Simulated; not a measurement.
Reactions of CH₃BFNO, SMILES `C=NB(O)F`.

Isolated molecules relaxed with PBE0-D4/def2-TZVP; ΔE leaves out vibrations. CCSD(T)/CBS is the MP2 limit (def2-TZVPP, def2-QZVPP) plus CCSD(T) − MP2 in def2-TZVPP, frozen cores. This one scheme is used for every species, atoms too. DFT in def2-TZVPP. Open shells (•) are unrestricted, without spin–orbit coupling. Spin–orbit coupling would lower the free atoms: a little for B, C, F, O. def2 core potentials past Kr. For Br, Ge, W outer-core shells are correlated without core-valence functions, so the limit isn't a true one: a few kJ/mol of doubt a bond, and 10 to 20 or more in all where bonds break to atoms. Scalar relativity is left out up to krypton. Each species was taken in one conformer, which may not be the lowest.

| reaction | CCSD/CBS(def2) (kJ/mol) | ωB97M-V (kJ/mol) | CCSD(T)/CBS(def2) (kJ/mol) |
| --- | --- | --- | --- |
| `C=NB(O)F` + `CNC` → `CN(C)B(O)F` + `C=N` | -45 | -44 | -46 |
| `C=NB(O)F` + SiH₄ → `C=NB(F)[SiH3]` + H₂O | 136 | 139 | 132 |
| `C=NB(O)F` + CH₄ → `C=NB(C)F` + H₂O | 116 | 118 | 115 |
| `C=NB(O)F` → B• + C• + F• + 3 H• + N• + O• | 3431 | 3522 | 3495 |
| `C=NB(O)F` + `[CH3][W](=[O])([OH])=[S]` → `C=NB(C)F` + `[O]=[W]([OH])([OH])=[S]` | 18 | 10 | 16 |
| `C=NB(O)F` + H–F → `OB(F)F` + `C=N` | -82 | -84 | -80 |
| `C=NB(O)F` + H–F → `C=NB(F)F` + H₂O | -16 | -18 | -15 |
| `C=NB(O)F` + `O[SiH3]` → `OB(F)O[SiH3]` + `C=N` | -75 | -72 | -73 |
| `C=NB(O)F` + HBr → `OB(F)Br` + `C=N` | -13 | -12 | -15 |
| `C=NB(O)F` + GeH₄ → `O[B](F)[GeH3]` + `C=N` | 69 | 73 | 67 |

Largest T1 diagnostic: 0.023, for `[O]=[W]([OH])([OH])=[S]`.

Wall times of runs on species here (2 to 13 atoms): PBE0-D4/def2-TZVPP single point (20 runs), 0.15 to 15 s each on 2 to 4 threads, plus one NVIDIA H100 GPU for one of the runs; PBE0-D4/def2-TZVP vibrational analysis (19 runs), 0.8 s to 4.2 min each on 2 to 4 threads, plus one NVIDIA H100 GPU for one of the runs. They ran on various AMD EPYC, Arm Neoverse and Intel Xeon processors (where recorded). Some hosts and some GPUs were shared with other jobs. The program was a development build.
